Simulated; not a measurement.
Methyldiphenylsulfonium hydroxide (C13H14OS). Total charge 0; singlet. Geometry PBE0-D4/def2-SVP; atoms count from 1.

Cartesian coordinates in Å:
```
C 2.124 0.730 1.341
S 0.353 0.426 1.553
C -0.034 1.390 -0.062
C 0.391 1.038 -1.346
C 0.089 1.857 -2.431
C -0.646 3.030 -2.242
C -1.075 3.381 -0.965
C -0.766 2.560 0.122
C -0.126 -1.134 0.788
C -1.366 -1.203 0.152
C -1.774 -2.404 -0.424
C -0.939 -3.518 -0.391
C 0.298 -3.438 0.248
C 0.701 -2.252 0.859
H 2.525 -0.002 0.627
H 2.572 0.600 2.330
H 2.242 1.743 0.940
H 0.950 0.111 -1.506
H 0.424 1.578 -3.434
H -0.886 3.668 -3.096
H -1.654 4.296 -0.813
H -1.098 2.830 1.131
H -2.006 -0.320 0.096
H -2.751 -2.462 -0.910
H -1.256 -4.455 -0.855
H 0.952 -4.312 0.291
H 1.621 -2.192 1.441
O 0.969 -0.604 3.073
H 0.165 -0.943 3.485
```

(1) Estimate the Mulliken populations from the PBE0/def2-TZVP orbitals of the program.

(2) And the Mayer bond orders between bonded heavy atoms (over 0.3)?

Results:

(1) 
```csv
atom,charge (e)
C1,-0.38
S2,0.32
C3,-0.04
C4,-0.12
C5,-0.16
C6,-0.09
C7,-0.15
C8,-0.16
C9,0.01
C10,-0.12
C11,-0.15
C12,-0.10
C13,-0.13
C14,-0.14
H15,0.15
H16,0.20
H17,0.16
H18,0.13
H19,0.12
H20,0.12
H21,0.12
H22,0.12
H23,0.15
H24,0.12
H25,0.12
H26,0.12
H27,0.18
O28,-0.67
H29,0.28
```
Mulliken values and Mayer orders depend strongly on the basis.

(2) C1–S2 0.99 (1.81 Å); S2–C3 0.70 (1.92 Å); S2–C9 0.97 (1.80 Å); S2–O28 0.61 (1.94 Å); C3–C4 1.38 (1.40 Å); C3–C8 1.38 (1.39 Å); C4–C5 1.46 (1.39 Å); C5–C6 1.39 (1.40 Å); C6–C7 1.43 (1.39 Å); C7–C8 1.41 (1.40 Å); C9–C10 1.38 (1.39 Å); C9–C14 1.43 (1.39 Å); C10–C11 1.43 (1.39 Å); C11–C12 1.42 (1.39 Å); C12–C13 1.42 (1.39 Å); C13–C14 1.45 (1.39 Å).
